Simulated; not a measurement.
An input meant for Cs2I (charge 0, doublet; atoms displaced at random, 0.03 Å in each coordinate).

```yaml
crystal:
  periodic: [false, false, false]
  atoms:
    - {symbol: Cs, position_ang: [-2.354128, 0.814717, -0.588325]}
    - {symbol: Cs, position_ang: [2.462103, 0.490946, -0.564885]}
    - {symbol: I, position_ang: [-0.022506, -1.260873, 1.260640]}
basis:
  gaussian: {orbitals: def2-mTZVPP}
magnetization: {spin_polarized: true, initial_magnetization: 1}
hamiltonian: {xc: {name: r2SCAN50}}
multiplicity: 3
```

```sh
$ dft run in.yaml --threads 4 --pin off --events-out ev --progress --plain --max-ram 3916MiB
```

Shortened log:

```
Error: YAML parse error: error: line 11 column 1: unknown field `multiplicity`, expected one of crystal, accuracy, basis, kpoints, hamiltonian, magnetization, projection, total_charge, correlation, batch, efield, external_charges, scf, relax, neb, saddle, md, ramp, phonons, dielectric, real_time, elastic, magnetic_configurations, gw, evaluate, workflow, output, checkpoint, execution
 9 | magnetization: {spin_polarized: true, initial_magnetization: 1}
10 | hamiltonian: {xc: {name: r2SCAN50}}
11 | multiplicity: 3
```

Q: What is wrong with this run?

A: The input holds a key that doesn't belong there (the spin goes under magnetization). The program refused the input.

Cost: the run behind this (3 atoms in its input) lasted 0.05 s of wall time on 4 threads of Intel Xeon Platinum 8259CL. The host was shared, so the time is rough. The program was a development build.
